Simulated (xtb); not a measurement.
C$_{2}$H$_{8}$AlO (SMILES [CH3][Al+]([CH3])<-[OH2]), charge +1, singlet, geometry from GFN2-xTB (such geometries of metal compounds can be far from the true shape). Base run: GFN0-xTB in xtb.

Input for xtb:
```
$ xtb mol.xyz --gfn 0 --chrg 1 --json

# file mol.xyz
12

Al     0.21641865    -0.18066494     0.17099896
C      1.81494572     0.04273391    -0.95502778
H      2.67333236    -0.49931717    -0.54443806
H      2.11614400     1.09517569    -1.04160101
H      1.65906473    -0.33509978    -1.97423916
C     -0.93205662    -0.77976423     1.65262531
H     -1.78967520    -1.36770981     1.29955395
H     -1.33259592     0.06256565     2.23219209
H     -0.38141664    -1.41395978     2.35535038
O     -1.03159712     0.86117084    -0.81509626
H     -0.84262559     1.33721661    -1.63776425
H     -1.96022781     1.00258793    -0.57685548
```

Each row names what was changed in the base input (with any setting that the change needs).

| change | ΔE vs base (kcal/mol) | HOMO-LUMO gap (eV) |
|---|---|---|
| base | 0.000 | 4.18 |
| etemp = 10000 | -12.98 | 4.18 |
| etemp = 5000 | -0.465 | 4.18 |
| acc = 30 | 0.000 | 4.18 |
